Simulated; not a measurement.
Results at the PBE0-D4/def2-TZVP geometry: HOMO energy (B3LYP/def2-TZVPP) -7.27 eV; size of the dipole moment (B3LYP/def2-TZVPP) 2.73 D; LUMO energy (PBE/def2-TZVPP) -1.62 eV.

Each molecule was computed in one conformer, which needn't be the lowest.

Task: Which molecule gave them?
A. `NB[SiH2]O`
B. `CSC(C)S`
C. `S[SiH2][GaH2]`
D. `C[CH](O)[InH][SH]`

Result: A. The others give `CSC(C)S`: -6.26, 2.32, -0.64; `S[SiH2][GaH2]`: -6.81, 1.16, -2.92; `C[CH](O)[InH][SH]`: -6.55, 2.86, -2.16.

B3LYP here is the variant with VWN-RPA as its local correlation; programs differ in this.

Wall-clock times of runs on species here: PBE0-D4/def2-TZVP vibrational analysis (2 runs), 56 to 88 s each. They ran on 2 threads of AMD EPYC 9R14 or AMD EPYC 9R45. Shared hosts; development build.
